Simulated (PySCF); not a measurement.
These compounds are isomers of formula C$_{4}$H$_{12}$ClNSi$_{3}$.

A. `C=C/C([SiH2][SiH2]N)=C(\[SiH3])Cl`
B. `InChI=1S/C4H12ClNSi3/c1-2-3-4(9-5)6(7)8/h4H,9H2,1,7-8H3/t4-/m1/s1`
C. `C=C/C([SiH2][SiH2]N)=C(/[SiH3])Cl`

Spectrum 1. ¹H NMR (300 MHz, computed): δ 5.00 (m, 1H), 4.99 (m, 1H), 4.67 (s, 6H), 3.57 (m, 1H), 2.16 (s, 3H). ¹³C{¹H} NMR (computed): δ 94.2 (C), 82.4 (C), 41.7 (CH), 5.0 (CH3).

Spectrum 2. ¹H NMR (300 MHz, computed): δ 6.80 (m, 1H), 5.46 (m, 1H), 5.19 (m, 1H), 5.01 (t, 2H), 4.45 (s, 3H), 4.29 (t, 2H), -0.20 (br s, 2H). ¹³C{¹H} NMR (computed): δ 165.5 (C), 148.6 (C), 148.4 (CH), 125.7 (CH2).

Spectrum 3. ¹H NMR (300 MHz, computed): δ 7.55 (m, 1H), 5.71 (m, 1H), 5.58 (m, 1H), 5.18 (t, 2H), 4.48 (s, 3H), 4.43 (t, 2H), -0.15 (br s, 2H). ¹³C{¹H} NMR (computed): δ 151.4 (C), 148.1 (C), 146.7 (CH), 127.3 (CH2).

One averaged value for each set of equivalent atoms, relativity neglected, one computed conformer, gas phase. Shielding tensors at PBE0/pcSseg-1 (GIAO); geometry: GFN2-xTB; PySCF 2.14.

Scale: TMS for ¹H (31.72 ppm), ¹³C (186.93 ppm) (reference shieldings calculated alike). Where no couplings were computed, multiplicities follow the n + 1 count of equivalent neighbours, and m marks all less simple cases (inequivalent or close neighbours, rings, F or P nearby). Shifts are as computed. Against solution values, carbons near 30 ppm lie about +3 ppm off and those near 130 ppm about +5 ppm; carbons on Cl a further +6 ppm. Of 1309 compounds with measured shifts, 239 miss one by over three times the rms of a fit or turn the order of signals round; such compounds aren't used in these exercises. Carbons bonded to Cl come out too deshielded. OH and NH positions are gas-phase values without hydrogen bonding to other molecules.

**Question.** Which spectrum belongs to which compound?

**Answer.** 1–B, 2–A, 3–C.

- Spectrum 1 (B): 4 ¹³C signals; δC 94.2 is an alkyne carbon; δC 82.4 is an alkyne carbon.
- Spectrum 2 (A): 4 ¹³C signals; δC 148.6 is a fully substituted alkene carbon; δC 148.4 is an alkene CH.
- Spectrum 3 (C): 4 ¹³C signals; δC 151.4 is a fully substituted alkene carbon; δC 148.1 is a fully substituted alkene carbon.

Time and hardware: 3 timed runs behind this (PBE0/pcSseg-1 NMR shielding; inputs of 21 atoms) took 66 to 68 s of wall time each, on one thread of Arm Neoverse V1. The hosts were shared with other jobs.
